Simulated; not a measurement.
# Nudged elastic band run: CH6BClS

Input:

```yaml
crystal:
  periodic: [false, false, false]
  atoms:
    - { symbol: B, position_ang: [0.118391, 0.090594, 0.210825] }
    - { symbol: Cl, position_ang: [0.200748, -0.86276, 1.794811] }
    - { symbol: C, position_ang: [1.410765, 0.000419, -0.71857] }
    - { symbol: H, position_ang: [1.472756, -1.0315, -1.110217] }
    - { symbol: H, position_ang: [1.361915, 0.671702, -1.595244] }
    - { symbol: H, position_ang: [2.358363, 0.189998, -0.182446] }
    - { symbol: H, position_ang: [-0.978018, 0.042173, -0.303348] }
    - { symbol: S, position_ang: [0.05613, 2.148991, 0.795995] }
    - { symbol: H, position_ang: [1.12121, 2.170039, 1.644045] }
    - { symbol: H, position_ang: [-0.83796, 2.057044, 1.816549] }
basis:
  gaussian: { orbitals: "6-31G*" }
hamiltonian:
  xc: pbe
  dispersion: d4
neb:
  order_check: false
  images: 5
  f_tol: 0.05
  max_iterations: 60
  final_atoms:
    - { symbol: B, position_ang: [0.10598975, 0.85160376, -0.45492737] }
    - { symbol: Cl, position_ang: [-0.36785695, -0.66808848, 3.15091821] }
    - { symbol: C, position_ang: [1.44459858, 0.14279307, -0.83863693] }
    - { symbol: H, position_ang: [1.35345767, -0.93353023, -0.59024591] }
    - { symbol: H, position_ang: [1.59138983, 0.17379296, -1.93484972] }
    - { symbol: H, position_ang: [2.35154834, 0.53307455, -0.34844178] }
    - { symbol: H, position_ang: [-0.94916651, 0.55377734, -0.95432614] }
    - { symbol: S, position_ang: [-0.06526593, 2.15746067, 0.78598952] }
    - { symbol: H, position_ang: [1.23965631, 2.27655586, 1.1645974] }
    - { symbol: H, position_ang: [-0.4200511, 0.38926049, 2.37232272] }
  initial_path:
    images:
      - { positions_ang: [[0.118391, 0.090594, 0.210825], [0.200748, -0.86276, 1.794811], [1.410765, 0.000419, -0.71857], [1.472756, -1.0315, -1.110217], [1.361915, 0.671702, -1.595244], [2.358363, 0.189998, -0.182446], [-0.978018, 0.042173, -0.303348], [0.05613, 2.148991, 0.795995], [1.12121, 2.170039, 1.644045], [-0.83796, 2.057044, 1.816549]] }
      - { positions_ang: [[0.07217341, 0.0718317, 0.13341798], [0.1166929, -0.58117795, 1.92579561], [1.39888288, -0.00257896, -0.74672555], [1.5353119, -1.04237197, -1.07157024], [1.33295845, 0.62380352, -1.65333301], [2.29203445, 0.28682873, -0.18442024], [-0.99909864, 0.05957253, -0.41209818], [0.09076872, 2.12830272, 0.77087085], [0.9793252, 2.13698825, 1.76735776], [-0.53474927, 1.79550144, 1.82310502]] }
      - { positions_ang: [[0.02595582, 0.0530694, 0.05601095], [0.03263779, -0.29959589, 2.05678021], [1.38700077, -0.00557692, -0.7748811], [1.59786781, -1.05324395, -1.03292347], [1.3040019, 0.57590503, -1.71142201], [2.2257059, 0.38365947, -0.18639448], [-1.02017929, 0.07697206, -0.52084836], [0.12540743, 2.10761444, 0.74574671], [0.8374404, 2.10393749, 1.89067051], [-0.23153854, 1.53395887, 1.82966104]] }
      - { positions_ang: [[-0.02026177, 0.0343071, -0.02139607], [-0.05141731, -0.01801384, 2.18776482], [1.37511865, -0.00857487, -0.80303665], [1.66042371, -1.06411592, -0.99427671], [1.27504536, 0.52800655, -1.76951102], [2.15937735, 0.4804902, -0.18836872], [-1.04125993, 0.09437159, -0.62959855], [0.16004615, 2.08692616, 0.72062256], [0.6955556, 2.07088674, 2.01398327], [0.07167219, 1.27241631, 1.83621706]] }
      - { positions_ang: [[0.02182207, 0.30673932, -0.16590651], [-0.15689719, -0.23470539, 2.50881595], [1.39827863, 0.04188111, -0.81490341], [1.5581017, -1.02058736, -0.85959977], [1.38049352, 0.40993535, -1.82462392], [2.22343434, 0.49801832, -0.2417264], [-1.01056212, 0.24750684, -0.73784108], [0.08494212, 2.11043766, 0.74241155], [0.87692251, 2.13944311, 1.73085464], [-0.09223558, 0.97803104, 2.01491895]] }
      - { positions_ang: [[0.06390591, 0.57917154, -0.31041694], [-0.26237707, -0.45139693, 2.82986708], [1.42143861, 0.09233709, -0.82677017], [1.45577968, -0.97705879, -0.72492284], [1.48594167, 0.29186416, -1.87973682], [2.28749134, 0.51554643, -0.29508409], [-0.97986432, 0.40064209, -0.84608361], [0.0098381, 2.13394917, 0.76420053], [1.05828941, 2.20799948, 1.44772602], [-0.25614334, 0.68364577, 2.19362084]] }
      - { positions_ang: [[0.10598975, 0.85160376, -0.45492737], [-0.36785695, -0.66808848, 3.15091821], [1.44459858, 0.14279307, -0.83863693], [1.35345767, -0.93353023, -0.59024591], [1.59138983, 0.17379296, -1.93484972], [2.35154834, 0.53307455, -0.34844178], [-0.94916651, 0.55377734, -0.95432614], [-0.06526593, 2.15746067, 0.78598952], [1.23965631, 2.27655586, 1.1645974], [-0.4200511, 0.38926049, 2.37232272]] }
```

Run as:

```bash
$ dft run input.yaml --threads 1 --pin off --max-ram 2048MiB --backend cpu --events-out ev --progress --plain --runs-dir out
```

Output, in part (warnings, iteration lines, the closing report on the highest movable image, with atoms numbered from 0):

```
NEB end point (image 0): max|allowed force component| = 1.260e-2 eV/Å (the criterion of neb.relax_end_points is 1.000e-2)
NEB end point (image 6): max|allowed force component| = 9.608e-3 eV/Å (the criterion of neb.relax_end_points is 1.000e-2)
NEB iter   1: max|band force component| = 7.893e0 eV/Å  barrier→ = 5.0006 eV  barrier← = 4.7763 eV  Δτ_max = 0.2000 Å  (185 SCF iters)
NEB iter   2: max|band force component| = 3.312e0 eV/Å  barrier→ = 2.6392 eV  barrier← = 2.4149 eV  Δτ_max = 0.2000 Å  (164 SCF iters)
NEB iter   3: max|band force component| = 1.145e0 eV/Å  barrier→ = 1.5533 eV  barrier← = 1.3290 eV  Δτ_max = 0.2000 Å  (141 SCF iters)
NEB iter   4: max|band force component| = 9.044e-1 eV/Å  barrier→ = 1.0171 eV  barrier← = 0.7928 eV  Δτ_max = 0.1986 Å  (145 SCF iters)
NEB iter   5: max|band force component| = 5.346e-1 eV/Å  barrier→ = 0.8357 eV  barrier← = 0.6114 eV  Δτ_max = 0.1990 Å  (137 SCF iters)
NEB iter   6: max|band force component| = 4.088e-1 eV/Å  barrier→ = 0.7484 eV  barrier← = 0.5241 eV  CI = image 3  Δτ_max = 0.1938 Å  (136 SCF iters)
NEB iter   7: max|band force component| = 2.916e-1 eV/Å  barrier→ = 0.7330 eV  barrier← = 0.5087 eV  CI = image 3  Δτ_max = 0.1578 Å  (138 SCF iters)
NEB iter   8: max|band force component| = 1.253e-1 eV/Å  barrier→ = 0.7149 eV  barrier← = 0.4906 eV  CI = image 3  Δτ_max = 0.1261 Å  (138 SCF iters)
NEB iter   9: max|band force component| = 1.652e-1 eV/Å  barrier→ = 0.7056 eV  barrier← = 0.4813 eV  CI = image 3  Δτ_max = 0.0633 Å  (134 SCF iters)
NEB iter  10: max|band force component| = 1.054e-1 eV/Å  barrier→ = 0.7043 eV  barrier← = 0.4800 eV  CI = image 3  Δτ_max = 0.0410 Å  (134 SCF iters)
NEB iter  11: max|band force component| = 1.081e-1 eV/Å  barrier→ = 0.7038 eV  barrier← = 0.4795 eV  CI = image 3  Δτ_max = 0.0106 Å  (136 SCF iters)
NEB iter  12: max|band force component| = 3.908e-2 eV/Å  barrier→ = 0.7035 eV  barrier← = 0.4792 eV  CI = image 3  Δτ_max = 0.0000 Å  (275 SCF iters)
Total energy: -25155.89438383 eV, -924.4620673280 hartree
Atom 0 at     0.018437     0.436799     0.023863 Å, force    -0.007902    -0.008616    -0.021322 eV/Å
Atom 1 at    -0.059897    -0.599902     2.024264 Å, force    -0.000564     0.002412     0.001962 eV/Å
Atom 2 at     1.389046     0.059902    -0.644946 Å, force    -0.004201     0.026831    -0.009137 eV/Å
Atom 3 at     1.430884    -1.010213    -0.907710 Å, force    -0.001717    -0.010560     0.006557 eV/Å
Atom 4 at     1.486900     0.631804    -1.589162 Å, force    -0.001723    -0.008521     0.005503 eV/Å
Atom 5 at     2.271148     0.296485    -0.024859 Å, force    -0.000184    -0.001373     0.006351 eV/Å
Atom 6 at    -1.058551     0.112400    -0.398847 Å, force     0.010502     0.005929     0.007498 eV/Å
Atom 7 at    -0.153240     2.209677     0.832586 Å, force     0.011211    -0.002984     0.007067 eV/Å
Atom 8 at     1.169671     2.425373     1.080019 Å, force    -0.004617     0.007495    -0.004668 eV/Å
Atom 9 at    -0.210099     0.914375     1.957192 Å, force    -0.000805    -0.010613     0.000189 eV/Å
Dipole moment:     0.284323     0.269133    -0.100573 e Å
```

It converged. A vibrational analysis at the climbing image gives one clearly imaginary mode, 540i cm⁻¹: a first-order saddle point. The orbitals stay closed-shell, which can raise the energy where a bond breaks towards radicals; this wasn't checked here.

Final band (atoms are numbered from 1 in the order of the input):

| image | path coordinate (Å) | energy (eV) | B1–Cl2 (Å) | S8–H10 (Å) | Cl2–H10 (Å) |
| --- | --- | --- | --- | --- | --- |
| 0 | 0.00 | 0.00 | 1.85 | 1.36 | 3.10 |
| 1 | 0.63 | 0.04 | 1.85 | 1.36 | 2.81 |
| 2 | 1.26 | 0.25 | 1.92 | 1.38 | 2.18 |
| 3 | 1.89 | 0.70 | 2.25 | 1.72 | 1.52 |
| 4 | 2.59 | 0.35 | 2.95 | 2.21 | 1.33 |
| 5 | 3.29 | 0.24 | 3.53 | 2.43 | 1.31 |
| 6 | 3.98 | 0.22 | 3.94 | 2.40 | 1.31 |

Time of the run: 2.4 min on 1 thread of Arm Neoverse V2, with other jobs on the host, peak memory 0.12 GiB.
